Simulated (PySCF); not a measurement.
# Solvent effects on NMR parameters

Geometry (Å), atoms numbered from 1 in this order:
```xyz
16

C    -1.307   -1.257   -0.514
C    -0.506   -0.128    0.106
C    -1.188    1.221   -0.040
O     0.763   -0.102   -0.517
Si    2.191    0.422    0.144
O     3.425   -0.550   -0.373
H    -1.445   -1.075   -1.591
H    -2.297   -1.344   -0.043
H    -0.777   -2.213   -0.394
H    -0.376   -0.340    1.187
H    -0.596    2.015    0.442
H    -1.297    1.476   -1.106
H    -2.186    1.214    0.423
H     2.564    1.782   -0.319
H     2.016    0.389    1.633
H     3.304   -1.497   -0.255
```

GIAO PBE0/pcSseg-1 in PySCF 2.14 on one PBE0-D3(BJ)/def2-SVP conformer, non-relativistic, equivalent nuclei averaged. Solvents enter as an IEF-PCM continuum (acetone with ε = 20.5, dimethylsulfoxide with ε = 46.8) around the gas-phase geometry. Shifts are referred to TMS computed in the same medium.

Gas phase, δ in ppm: C2 69.0, C1/C3 27.6, Si5 -22.7, H14/H15 4.84, H10 3.86, H16 1.48, H7/H8/H9/H11/H12/H13 1.16. Dipole moment 2.22 D.

Q: How does each δ change in the continuum?

A: 
```
               atoms                          environment  Δδ, acetone  Δδ, dimethylsulfoxide
                  C2                   sp3 CH bonded to O         +1.3                   +1.4
               C1/C3                        methyl carbon         +0.4                   +0.4
                 Si5           silicon bonded to 2 O, 2 H         +0.3                   +0.3
             H14/H15  hydrogen on a silicon bonded to 2 O        -0.05                  -0.05
                 H10    hydrogen on an sp3 CH bonded to O        +0.16                  +0.17
                 H16   hydrogen on an oxygen bonded to Si        +0.94                  +0.98
H7/H8/H9/H11/H12/H13          hydrogen on a methyl carbon        +0.03                  +0.03
```

Changes are relative to the gas phase. The dipole moment becomes 2.79 D in acetone, 2.82 D in dimethylsulfoxide.

Q: Which nuclei move most (in ppm), and what does the model miss?

A: C2 (sp3 CH bonded to O, +1.4 ppm) in dimethylsulfoxide. A continuum only polarises the solute; specific hydrogen bonds, the anisotropy of aromatic solvents and changes of geometry or conformer are outside it.

Cost: 3 timed runs behind this (PBE0/pcSseg-1 NMR shielding; inputs of 16 atoms) took 15 to 26 s of wall time each, on one thread (processor not recorded).
